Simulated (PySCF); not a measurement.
**What builds the third ionisation energy along group 16**

Calculated with PySCF 2.14 from differences of total energies of unrestricted determinants, without spin-orbit coupling. Each column adds one step, in eV (sums use unrounded values): valence MP2, valence CCSD, valence triples, then the next inner shell at CCSD(T) (O 1s, Se 3s 3p 3d, Te 4s 4p 4d, Po 5s 5p 5d). References (NIST) marked * lie between the lowest fine-structure levels; the others compare directly ((s) semi-empirical, (t) theoretical).

| element | UHF | + MP2 | + CCSD | + (T) | + inner shell | sum | reference |
| --- | --- | --- | --- | --- | --- | --- | --- |
| O [He] 2s2 2p2 → [He] 2s2 2p1 (x2c-TZVPPall, spin-free X2C) | 54.601 | 0.365 | -0.216 | 0.010 | 0.022 | 54.781 | 54.936 (s) * |
| Se [Ar] 3d10 4s2 4p2 → [Ar] 3d10 4s2 4p1 (x2c-TZVPPall, spin-free X2C) | 30.992 | 0.392 | 0.033 | 0.022 | 0.061 | 31.501 | 31.697 ± 0.019 * |
| Te [Kr] 4d10 5s2 5p2 → [Kr] 4d10 5s2 5p1 (x2c-TZVPPall, spin-free X2C) | 26.928 | 0.295 | 0.033 | 0.017 | 0.139 | 27.411 | 27.84 ± 0.04 * |
| Po [Xe] 4f14 5d10 6s2 6p2 → [Xe] 4f14 5d10 6s2 6p1 (x2c-TZVPPall, spin-free X2C) | 25.652 | 0.267 | 0.036 | 0.012 | 0.126 | 26.094 | 27.3 ± 0.7 (s) * |

What remains against the references is mostly basis incompleteness and, for starred values, spin-orbit coupling.

These are valence bases, so the inner-shell step is incomplete.
